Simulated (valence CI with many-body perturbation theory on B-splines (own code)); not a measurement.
**Questions on At72+**

Computed by valence CI with perturbative core correlation (CI+MBPT): three valence electrons over a frozen Dirac-Fock core [Ne], radial functions for each j: 9 s, 9 p, 8 d, 6 f, 3 g, 1 h, with the one-electron correlation potential Σ1 (screened to all orders), the two-electron term Σ2, the three-electron term Σ3, Breit, model QED; selected single and double excitations, second order for the rest, scaled by the run's own slope (own B-spline code, finite nucleus).

No measured spectrum was set against this ion. As an estimate, large intervals hold to a few tenths of a per cent, small ones and those within an open d or f shell to about a per cent.

Levels are named by their leading jj configuration (3d3/2^4 stands for four electrons in 3d with j = 3/2), which in mixed levels can hold well under half, so a name can repeat and another be missing.

Rates and lifetimes use the calculated energies. Strong lines usually hold to 10 to 20 %, long lifetimes can be off by a factor of two.

Problem. What is the ground level?

Solution. (3s^2 3p1/2) J=1/2, composition 100 % 3s2 3p 2P°, g = 0.640.

Problem. How well does LS coupling describe the low levels?

Solution. Among the lowest 20 levels the leading LS term, summed over configurations, holds 59 % on average. For single configurations the figures are 56 % in LS and 92 % in jj coupling. Terms mix most in the J = 3/2 level at 9260.5 × 10³ cm⁻¹, where the leading one holds 30 %.

Problem. What is the ionisation energy?

Solution. 9498 eV; NIST lists 9500 ± 70 eV (theoretical).

Problem. What are the static dipole polarisabilities of the lowest levels?

Solution. (3s^2 3p1/2) J=1/2 0.00132 bohr³, of which the core gives 2.33e-05.

Problem. Among levels below 16050 × 10³ cm⁻¹, which E1 lines absorb most strongly from the ground level?

Solution. to (3s^2 3d3/2) J=3/2 at 1.249 nm, f = 0.610; to (3s 3p1/2 3p3/2) J=1/2 at 1.314 nm, f = 0.249; to (3s 3p1/2 3p3/2) J=3/2 at 1.334 nm, f = 0.113.

Timing: the run behind this took 18 s of wall time on one thread of Arm Neoverse V1. The host was shared with other jobs.
